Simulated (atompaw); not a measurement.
## Cutoff test, francium (Fr), PAW (atompaw)

- Element: Fr (Z = 87)
- Generator: atompaw 4.2.0.5
- Type: PAW
- Functional: PBE
- Relativity: scalar-relativistic
- Frozen core: [Xe] 4f14 5d10
- Valence charge: 9
- Reference configuration: 6s2 6p6 6d1 7s0 7p0
- Partial waves: 6s (bound): rc 2.20 bohr; 7s (bound, empty): rc 3.00 bohr; 6p (bound): rc 3.00 bohr; 7p (bound, empty): rc 3.00 bohr; 6d (bound): rc 1.35 bohr; 6d channel at 1.7 Ry: rc 1.35 bohr
- Local potential: troulliermartins scheme with l = 3 at 0 Ry, radius 2.35 bohr
- Core correction: smooth core density matched at 1.50 bohr
- Augmentation charge: besselshape compensation charge, radius 2.40 bohr; PAW radius 3.00 bohr; waves and projectors: custom rrkj vanderbiltortho

The pseudo-atom Hamiltonian at the reference potential is diagonalised in spherical Bessel functions j_l(qr) that vanish at 20 bohr, with q² up to the cutoff. All-electron valence levels (Ry): 6s -2.1360, 7s -0.1851, 6p -0.9417, 7p -0.0711, 6d -0.0448.

Problem. How do the lowest levels (Ry) of each channel move with the cutoff, and are there ghosts?

Solution.

| cutoff (Ry) | s #1 | s #2 | s #3 | s #4 | p #1 | p #2 | p #3 | p #4 | d #1 | d #2 | f #1 | Σ f·Δε (mRy) |
| --- | --- | --- | --- | --- | --- | --- | --- | --- | --- | --- | --- | --- |
| 8 | -2.1356 | -0.1848 | -0.0201 | 0.1105 | -0.9409 | -0.0698 | 0.0391 | 0.1900 | -1.1250 | -0.0132 | 0.0490 | 36.5 |
| 15 | -2.7857 | -2.1359 | -0.1850 | -0.0201 | -0.9417 | -0.0702 | 0.0387 | 0.1891 | -2.8298 | -0.0233 | 0.0489 | 21.1 |
| 21 | -3.8541 | -2.1360 | -0.1851 | -0.0202 | -0.9417 | -0.0702 | 0.0387 | 0.1891 | -3.8038 | -0.0316 | 0.0489 | 12.6 |
| 35 | -4.1373 | -2.1360 | -0.1851 | -0.0202 | -0.9417 | -0.0702 | -0.0461 | 0.0387 | -4.2286 | -0.0408 | 0.0488 | 3.2 |
| 45 | -4.1455 | -2.1360 | -0.1851 | -0.0202 | -0.9417 | -0.1292 | -0.0702 | 0.0387 | -4.2471 | -0.0429 | 0.0488 | 1.2 |
| 60 | -4.1458 | -2.1360 | -0.1851 | -0.0202 | -0.9417 | -0.1333 | -0.0702 | 0.0387 | -4.2586 | -0.0437 | 0.0488 | 0.4 |
| 400 | -4.1463 | -2.1360 | -0.1851 | -0.0202 | -0.9418 | -0.1344 | -0.0702 | 0.0387 | -4.3748 | -0.0440 | 0.0488 | 0.0 |

Result: ghost states, extra bound levels that the all-electron valence spectrum of the same l lacks: d at -59.5 eV, s at -56.4 eV, p at -1.83 eV (a true bound ghost makes a file unfit for plane-wave use); 10 mRy is reached at 25 Ry and 1 mRy at 50 Ry.

Run time: the atompaw run behind this took 49 s (wall time) on one thread (processor not recorded).
